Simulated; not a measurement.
The gradient vanishes at this geometry of Al2H4O2.

```xyz
8

Al     2.0252    -0.2984    -0.2137
O     -1.4382    -1.0994     0.8879
O     -1.2146     1.4902    -0.6079
Al    -0.5201     0.0769     0.0553
H      2.9375     0.7469    -0.9761
H      2.7371    -1.5828     0.3776
H     -2.3844    -1.0676     1.0477
H     -2.1425     1.7340    -0.5707
```
Charge 0, spin multiplicity 1.

**Question.** A frequency calculation with frozen-core MP2/def2-TZVP, restricted follows. What does it show?

**Answer.** First-order saddle, 69i cm⁻¹. Modes (cm⁻¹): 69i, 107, 194, 211, 305, 360 (the lowest ones). The lowest imaginary mode moves mainly H6, H5. Stepping along it and relaxing lowers the energy by 0.73 kcal/mol: the bonds are kept (that point against this one: another conformation, H–Al–Al–O torsions 90° against 0/180°), and the point group is then C2v (minimum). Another start of this set ends 41.9 kcal/mol lower than the final point ([OH][AlH][O][AlH2]; Cs).
